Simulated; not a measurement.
Es3+, 96 electrons, occupied as [Hg] 5f10 6p5 6f1 (not the ground configuration). All-electron calculation, Dirac Kohn-Sham, exchange-only PBE, spin-unpolarised, spherical densities, finite nucleus; open shells fill j = l - 1/2 first; Fermi nuclear charge, rms radius 5.85 fm (estimated from 0.836 A^(1/3) + 0.57 fm). Program: a radial shooting solver on a logarithmic mesh with Libxc functionals.

X-ray form factor f0, the Fourier transform of the density (f0(0) = 96):

sin(theta)/lambda (1/angstrom),f0 (electrons)
0.05,94.841
0.1,92.016
0.15,88.342
0.2,84.121
0.25,79.600
0.3,75.066
0.4,66.733
0.5,59.787
0.6,54.090
0.8,45.315
1,38.807
1.25,32.567
1.5,27.540
2,20.035

The run behind this took 0.22 s on one thread (processor not recorded).
